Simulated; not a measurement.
input.yaml

```yaml
crystal:
  periodic: [false, false, false]
  atoms:
    - { symbol: Zn, position_ang: [-1.3213, -0.7336, -1.256] }
    - { symbol: H, position_ang: [0.6284, -0.2668, -1.4711] }
    - { symbol: Cl, position_ang: [-3.3117, -0.7394, -1.9564] }
    - { symbol: H, position_ang: [0.1392, 0.2448, 0.898] }
    - { symbol: O, position_ang: [-1.0782, -0.1342, 0.8437] }
    - { symbol: H, position_ang: [1.1292, 0.1197, -0.7151] }
    - { symbol: "N", position_ang: [1.3858, 0.5648, 0.5233] }
    - { symbol: H, position_ang: [-1.2647, -0.6658, 1.616] }
    - { symbol: H, position_ang: [1.5679, 1.5551, 0.5355] }
    - { symbol: H, position_ang: [2.1254, 0.0554, 0.9821] }
basis:
  gaussian: { orbitals: def2-SVP }
hamiltonian:
  xc: pbe
  dispersion: d4
relax:
  f_tol: 0.15
  max_steps: 25
  restrain:
    - { distance: [0, 4], at: 3.18, k: 30.0 }
    - { distance: [3, 6], at: 2.32, k: 30.0 }
    - { distance: [5, 1], at: 1.92, k: 30.0 }
    - { distance: [0, 1], at: 1.53, k: 30.0 }
    - { distance: [3, 4], at: 0.97, k: 30.0 }
    - { distance: [5, 6], at: 1.02, k: 30.0 }
```

Run as:

```bash
$ dft run input.yaml --threads 2 --pin off --max-ram 3072MiB --backend cpu --events-out ev --progress --plain --runs-dir out
```

Hardware: 2 threads of Arm Neoverse V1 (shared host).

Problem. Roughly how long does this run take, and how much memory?

Solution. 15 s, with a peak of 0.15 GiB, for 6 ionic steps.
